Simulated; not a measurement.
**Ligand exchange: C4H11Al + C3H6Sn → C3H9Al + C4H8Sn**

Gas-phase species: C4H11Al `C[CH2][AlH][CH2]C`, singlet; C3H6Sn `C#[C][SnH2][CH3]`, singlet; C3H9Al `C[CH2][AlH][CH3]`, singlet; C4H8Sn `C#[C][SnH]([CH3])[CH3]`, singlet. The partners trade CH3 for H: C–CH3 and Sn–H bonds give way to C–H and Sn–CH3.

Shapes, held fixed at every level: PBE0-D4/def2-TZVP. Flexible molecules stand in one conformer, not always the lowest. Programs: an electronic-structure code. Electronic energies: no zero-point or thermal term.

```
               level                    kind  ΔE (kJ/mol)  less CCSD(T)/def2-TZVPP
r2SCAN-D4/def2-TZVPP                meta-GGA        -49.7                     +0.2
 B3LYP-D4/def2-TZVPP           global hybrid        -47.2                     +2.7
  PBE0-D4/def2-TZVPP           global hybrid        -45.8                     +4.1
  wB97M-V/def2-TZVPP  range-separated hybrid        -48.0                     +1.9
  wB97X-V/def2-TZVPP  range-separated hybrid        -45.5                     +4.4
   B2PLYP/def2-TZVPP           double hybrid        -50.4                     -0.5
     CCSD/def2-TZVPP   coupled cluster or CI        -48.8                     +1.1
  CCSD(T)/def2-TZVPP   coupled cluster or CI        -49.9                      0.0
```

The highest level, CCSD(T)/def2-TZVPP, gives ΔE = -49.9 kJ/mol; the levels span -50.4 to -45.5. The column of differences is taken from that level and isn't an error. No measured value is set beside it here. For atoms past krypton def2 sets carry core potentials with scalar relativity. Outer-core shells of Sn are correlated, in sets that cover them unevenly.

Time and hardware: 31 timed runs behind this (inputs of 10 to 16 atoms) took 0.85 s to 17 min of wall time each (median 3.5 s), on 2 to 4 threads of various AMD EPYC, Arm Neoverse and Intel Xeon processors, plus one NVIDIA H100 GPU for 7 of the runs. The hosts and some GPUs were shared with other jobs. The program was a development build.
